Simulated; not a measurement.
Total energies of AlMe2Cl (C₂H₆AlCl) from the program at r2SCAN-D4/def2-TZVP, gas phase (1 Eh = 27.2114 eV = 2625.5 kJ/mol). The reference geometry is relaxed at PBE-D4/def2-SVP.

```
atom   x (Å)   y (Å)   z (Å)
 Al1  -0.335  -0.411   0.351
  C2   1.614  -0.597   0.344
  H3   2.094   0.308   0.777
  H4   2.000  -0.691  -0.694
  H5   1.961  -1.477   0.922
  C6  -1.325   0.953  -0.644
  H7  -1.207   0.798  -1.739
  H8  -0.932   1.969  -0.427
  H9  -2.409   0.944  -0.415
Cl10  -1.460  -1.795   1.525
```

| state | geometry | energy (Eh) |
| --- | --- | --- |
| charge 0 singlet | reference | -782.48600 |
| charge 1 doublet | reference | -782.13080 |
| free Al atom (doublet) | – | -242.33055 |
| free C atom (triplet) | – | -37.83292 |
| free H atom (doublet) | – | -0.49993 |
| free Cl atom (doublet) | – | -460.11688 |

(1) Work out the vertical ionisation energy to the doublet.

(2) What is the binding energy per atom against free atoms?

(1) E(charge 1 doublet) − E(charge 0 singlet) = -782.13080 − (-782.48600) = 0.35520 Eh = 9.67 eV. For comparison, −ε of the highest occupied level is 6.92 eV at this level, 2.75 eV less.

(2) Atoms: 1 × (-242.33055) + 2 × (-37.83292) + 6 × (-0.49993) + 1 × (-460.11688) = -781.11285 Eh. Binding: -781.11285 − (-782.48600) = 1.37315 Eh = 37.37 eV, or 3.74 eV for each of 10 atoms (no zero-point energy, no counterpoise term).

Cost: of two timed runs behind this (r2SCAN-D4/def2-TZVP single point; inputs of 10 atoms), the shorter took 3.4 s of wall time and the longer 6.5 s, on 4 threads of Arm Neoverse V1. Launch command: `dft run in.yaml --threads 4 --pin off --events-out ev --progress --plain --max-ram 3916MiB`. The hosts were shared, so the times are rough. The program was a development build.
